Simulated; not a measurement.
Consider the formal exchange of groups at a Te–C bond: `FC(S)[TeH]` + `BNC` → `BNC[TeH]` + `FCS`.

Gas-phase electronic energies from the program, PBE0-D4/def2-TZVP geometries. CCSD(T)/CBS is the MP2 limit (def2-TZVPP, def2-QZVPP) plus CCSD(T) − MP2 in def2-TZVPP, frozen cores. DFT in def2-TZVPP. B3LYP here is the variant with VWN-RPA as its local correlation; programs differ in this. def2 core potentials past Kr. For Te outer-core shells are correlated without core-valence functions, which leaves a few kJ/mol of doubt a bond. Each species was taken in one conformer, which may not be the lowest.

(1) Is it downhill or uphill in electronic energy at CCSD(T)/CBS, and by how much? (Best estimate.)

(2) What do these levels give: B3LYP-D4, PBE, HF/def2-TZVPP, CCSD/def2-TZVPP, CCSD(T)/def2-TZVPP, SCS-MP2/def2-QZVPP? (An estimate is asked.)

Largest T1 diagnostic among the species: 0.012.

Results:

(1) Computed: Downhill: ΔE = -14.6 kJ/mol.

(2) Computed: B3LYP-D4 -15.3, PBE -13.8, HF/def2-TZVPP -22.4, CCSD/def2-TZVPP -18.3, CCSD(T)/def2-TZVPP -17.3, SCS-MP2/def2-QZVPP -15.6 kJ/mol.

In def2-TZVPP, CCSD(T) changes the Hartree–Fock value by +5.1 kJ/mol (the triples alone add +0.9 kJ/mol) and MP2 changes it by +5.4 kJ/mol.

Wall-clock times of runs on species here (6 to 10 atoms): PBE0-D4/def2-TZVPP single point (4 runs), 0.85 to 3.9 s each; CCSD(T)/def2-TZVPP single point (4 runs), 10 s to 2.5 min each. They ran on 2 to 4 threads of Arm Neoverse V1 or Arm Neoverse V2. The hosts were shared, and the program was a development build.
